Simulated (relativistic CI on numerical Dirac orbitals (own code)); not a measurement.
**Level scheme of Mc LXXXVII**

Method of calculation: Dirac-Coulomb-Breit CI, separate exchange-only KLI orbitals for each configuration, model QED, unscaled Slater integrals (own radial code, finite nucleus).

Configurations in the expansion (outside the closed core [Ar]): 3d10 4s, 3d10 4p, 3d10 4d, 3d10 4f, 3d10 5s, 3d10 5p, 3d9 4s2, 3d10 5d, 3d10 5f, 3d9 4p2, 3d8 4s 4p2, 3d10 5g, 3d9 4s 4p, 3d9 4p 4d, 3d10 6s, 3d8 4s 4d2, 3d9 4p 4f, 3d10 6p, 3d8 4s 4f2, 3d10 6d, 3d9 4d2, 3d10 6f, 3d9 4s 4d, 3d9 4d 4f, 3d10 7s, 3d9 4s 4f, 3d9 4f2, 3d10 8s, 3d8 4s2 4p, 3d8 4s2 4d, 3d9 4s 5s, 3d8 4s2 4f, 3d9 4s 5p, 3d8 4s 4p 4d, 3d9 4s 5d, 3d8 4s 4p 4f. Levels of other configurations are missing.

```
No.  Configuration  Term     J   E (Ry)    %  Lifetime (s)            jj configuration (%)
 41        3d9 4p2    2P   3/2  415.227   42      2.79e-14        3d5/2^5 4p1/2 4p3/2 (98)
 42        3d9 4p2    2F   5/2  415.303   41      3.34e-14        3d5/2^5 4p1/2 4p3/2 (98)
 43        3d9 4p2    2P   1/2  415.456   49      8.72e-15        3d5/2^5 4p1/2 4p3/2 (94)
 44        3d9 4p2    2D   3/2  415.466   55      8.18e-15        3d5/2^5 4p1/2 4p3/2 (97)
 45        3d9 4p2    4P   5/2  415.612   45      3.39e-14        3d5/2^5 4p1/2 4p3/2 (98)
 46        3d9 4p2    2F   7/2  415.731   69      4.26e-14        3d5/2^5 4p1/2 4p3/2 (96)
 47        3d10 6p   2P°   3/2  418.632  100      2.45e-14                     6p3/2 (100)
 48      3d9 4s 4d    4P   3/2  420.431   45      2.26e-14           3d5/2^5 4s 4d3/2 (99)
 49      3d9 4s 4d    2G   7/2  420.875   48      2.37e-14          3d5/2^5 4s 4d3/2 (100)
 50      3d9 4s 4d    4D   5/2  421.115   39      2.28e-14           3d5/2^5 4s 4d3/2 (99)
 51      3d9 4s 4d    2G   9/2  421.400   46      1.76e-14           3d5/2^5 4s 4d3/2 (95)
 52      3d9 4s 4d    2P   1/2  421.478   34      1.58e-14           3d5/2^5 4s 4d3/2 (95)
 53      3d9 4s 4d    2D   3/2  421.893   40      1.73e-14           3d5/2^5 4s 4d3/2 (96)
 54      3d9 4s 4d    2F   7/2  421.994   31      1.76e-14           3d5/2^5 4s 4d3/2 (95)
 55      3d9 4s 4d    2F   5/2  422.103   43      1.80e-14           3d5/2^5 4s 4d3/2 (96)
 56        3d10 6d    2D   3/2  424.588  100      1.84e-14                     6d3/2 (100)
 57        3d10 6d    2D   5/2  428.750  100      1.24e-14                     6d5/2 (100)
 58        3d10 6f   2F°   5/2  434.154  100      7.77e-15                     6f5/2 (100)
 59      3d9 4p 4d   4P°   1/2  435.056   56      3.75e-12       3d5/2^5 4p1/2 4d3/2 (100)
 60      3d9 4s 4d    4G  11/2  435.194  100      4.10e-13          3d5/2^5 4s 4d5/2 (100)
 61      3d9 4p 4d   4D°   3/2  435.411   36      9.05e-13       3d5/2^5 4p1/2 4d3/2 (100)
 62      3d9 4p 4d   2H°   9/2  435.462   39      4.92e-12       3d5/2^5 4p1/2 4d3/2 (100)
 63      3d9 4s 4d    2P   3/2  435.471   55      3.30e-13          3d5/2^5 4s 4d5/2 (100)
 64        3d10 6f   2F°   7/2  435.703  100      7.90e-15                     6f7/2 (100)
 65      3d9 4p 4d   4F°   5/2  435.843   32      2.67e-12       3d5/2^5 4p1/2 4d3/2 (100)
 66      3d9 4s 4d    2P   1/2  435.857   55      2.61e-13           3d5/2^5 4s 4d5/2 (99)
 67      3d9 4p 4d   4G°   7/2  435.913   28      1.01e-12       3d5/2^5 4p1/2 4d3/2 (100)
 68      3d9 4s 4d    4D   7/2  435.996   57      3.88e-13          3d5/2^5 4s 4d5/2 (100)
 69      3d9 4s 4d    4F   9/2  436.071   67      3.87e-13          3d5/2^5 4s 4d5/2 (100)
 70      3d9 4s 4d    2D   5/2  436.221   47      3.12e-13          3d5/2^5 4s 4d5/2 (100)
 71      3d9 4s 4d    2G   9/2  436.637   67      2.96e-13           3d5/2^5 4s 4d5/2 (99)
 72      3d9 4s 4d    2D   3/2  437.087   44      2.41e-13           3d5/2^5 4s 4d5/2 (99)
 73      3d9 4s 4d    2D   5/2  437.097   52      2.72e-13           3d5/2^5 4s 4d5/2 (99)
 74      3d9 4s 4d    2F   7/2  437.339   62      2.85e-13           3d5/2^5 4s 4d5/2 (99)
 75      3d9 4s 4p   4P°   1/2  437.547   83      2.53e-13  3d3/2^3 3d5/2^6 4s 4p3/2 (100)
 76      3d9 4p 4d   2P°   3/2  437.967   30      1.93e-14        3d5/2^5 4p1/2 4d3/2 (91)
 77      3d9 4s 4p   2F°   7/2  438.003   52      7.17e-13   3d3/2^3 3d5/2^6 4s 4p3/2 (98)
 78      3d9 4s 4p   4D°   3/2  438.006   38      7.19e-14   3d3/2^3 3d5/2^6 4s 4p3/2 (91)
 79      3d9 4p 4d   2F°   7/2  438.056   36      1.83e-14        3d5/2^5 4p1/2 4d3/2 (98)
 80      3d9 4s 4p   4D°   5/2  438.268   40      1.63e-12  3d3/2^3 3d5/2^6 4s 4p3/2 (100)
 81      3d9 4p 4d   2D°   5/2  438.470   33      1.74e-14       3d5/2^5 4p1/2 4d3/2 (100)
 82      3d9 4s 4p   2P°   1/2  440.018   72      1.69e-14  3d3/2^3 3d5/2^6 4s 4p3/2 (100)
 83      3d9 4s 4p   2F°   5/2  440.167   66      2.04e-14  3d3/2^3 3d5/2^6 4s 4p3/2 (100)
 84      3d9 4s 4p   2D°   3/2  440.443   62      1.93e-14  3d3/2^3 3d5/2^6 4s 4p3/2 (100)
 85      3d9 4s 4d    2S   1/2  440.654   41      2.16e-13           3d5/2^5 4s 4d5/2 (96)
```

Energies count from the lowest computed level; ° marks odd parity; lifetimes are radiative, by E1, M1, E2, M2 decay to levels of this space only. Filled j subshells are mostly left out of the jj labels.

The mean weight of the leading LS term, summed over parents, in these 45 levels is 55 %, and that of the leading jj configuration (from the same eigenvectors) 98 %, so jj coupling describes them better and the LS labels are nominal.

At this charge energies of transitions that change n are usually good to better than 1 %, and those within a shell (Δn = 0) to a few per cent.

LS names give the leading component of a level, which can be under half, so a name can repeat, a term be missing and a line seem to break the LS rules.

Run time: the run behind this took 5.9 s (wall time) on one thread (processor not recorded).
